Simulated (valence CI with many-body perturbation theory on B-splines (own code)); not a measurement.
Valence orbitals of Db72+

Level of theory: valence CI with perturbative core correlation (CI+MBPT): five valence electrons over a frozen Dirac-Fock core [Ar] 3d10, a basis of 9 s, 9 p, 8 d, 6 f, 3 g, 1 h functions for each j, with the one-electron correlation potential Σ1 (screened to all orders), the two-electron term Σ2, the three-electron term Σ3, Breit, model QED; selected single and double excitations, second order for the rest (own B-spline code, finite nucleus).

No measured spectrum was set against this ion. As an estimate, large intervals hold to a few tenths of a per cent, small ones and those within an open d or f shell to about a per cent. Among the levels kept, up to 560 cm⁻¹ of a level comes from second order outside the variational space, and about a tenth of that is noise between levels of different J, which matters for small intervals.

These are the spectroscopic orbitals of the CI (the correlating ones are not listed), shaped by the core and the other valence electrons. h is the expectation value of the core's Dirac-Fock operator, without the valence repulsion; Σ1 is computed up to l = 3 at one energy for each symmetry, that of its lowest orbital but kept below the first core excitation, so for empty shells it is not the orbital's own correlation shift; Breit and QED include the response of the core.

| Orbital | h (hartree) | Σ1 (cm⁻¹) | Breit (cm⁻¹) | QED (cm⁻¹) | ⟨r⟩ (bohr) |
| --- | --- | --- | --- | --- | --- |
| 4s1/2 | -248.88 | -18608 | 67308 | 49753 | 0.2351 |
| 5s1/2 | -149.62 | -6750 | 29998 | 23049 | 0.3936 |
| 6s1/2 | -99.788 | -3286 | 15606 | 12367 | 0.5941 |
| 7s1/2 | -71.261 | -1876 | 9278 | 7416 | 0.8352 |
| 4p1/2 | -241.98 | -20718 | 104894 | 10039 | 0.2295 |
| 5p1/2 | -146.23 | -7567 | 47378 | 4669 | 0.3909 |
| 6p1/2 | -97.9 | -3728 | 24632 | 2534 | 0.5937 |
| 7p1/2 | -70.106 | -2143 | 14748 | 1529 | 0.8373 |
| 4p3/2 | -217.04 | -14720 | 47461 | 10701 | 0.2582 |
| 5p3/2 | -134.32 | -6011 | 22301 | 5143 | 0.4275 |
| 6p3/2 | -91.304 | -3111 | 14256 | 2857 | 0.6382 |
| 7p3/2 | -66.077 | -1838 | 8692 | 1751 | 0.8896 |
| 4d3/2 | -207.39 | -18289 | 43610 | -1140 | 0.2442 |
| 5d3/2 | -129.63 | -7183 | 20716 | -443 | 0.4180 |
| 6d3/2 | -88.681 | -3684 | 11473 | -219 | 0.6324 |
| 4d5/2 | -202.62 | -16153 | 28231 | 931 | 0.2514 |
| 5d5/2 | -127.27 | -6325 | 12868 | 545 | 0.4268 |
| 6d5/2 | -87.341 | -3246 | 7208 | 332 | 0.6430 |
| 4f5/2 | -192.81 | -17085 | 21038 | -1521 | 0.2227 |
| 5f5/2 | -122.83 | -5604 | 8854 | -716 | 0.4032 |
| 4f7/2 | -191.27 | -15463 | 10425 | -472 | 0.2259 |
| 5f7/2 | -121.99 | -5117 | 4480 | -191 | 0.4069 |
| 5g7/2 | -119.51 |  | 1251 | -213 | 0.3652 |
| 5g9/2 | -119.12 |  | 272 | 33.3 | 0.3671 |

Among the shells of the start configuration 4s2 4p3, Σ1 is largest in size for 4p1/2, where it is 0.039 % of h.

Lowest root of each symmetry, sizes in configuration state functions:

| J | Parity | Roots | Reference | Variational | Second order | Change by selected CI (cm⁻¹) | Change by second order (cm⁻¹) |
| --- | --- | --- | --- | --- | --- | --- | --- |
| 1/2 | even | 5 | 54 | 36273 | 298656 | -20987 | -11 |
| 3/2 | even | 8 | 91 | 39985 | 605370 | -25931 | -42 |
| 5/2 | even | 7 | 103 | 39994 | 740786 | -27693 | -81 |
| 7/2 | even | 4 | 88 | 39979 | 824396 | -21758 | -140 |
| 9/2 | even | 2 | 62 | 39998 | 768958 | -21693 | -73 |
| 1/2 | odd | 8 | 23 | 39988 | 416203 | -25057 | -34 |
| 3/2 | odd | 13 | 38 | 39986 | 832740 | -23045 | -78 |
| 5/2 | odd | 12 | 39 | 39991 | 1001365 | -19077 | -343 |
| 7/2 | odd | 9 | 31 | 39995 | 1094722 | -38543 | -193 |
| 9/2 | odd | 4 | 16 | 39994 | 963726 | -27465 | -199 |
| 11/2 | odd | 1 | 5 | 24992 | 589073 | -42633 | -39 |

The calculation behind this needed 3.8 min on one thread of Intel Xeon Platinum 8488C (Sapphire Rapids). The host was shared with other jobs.
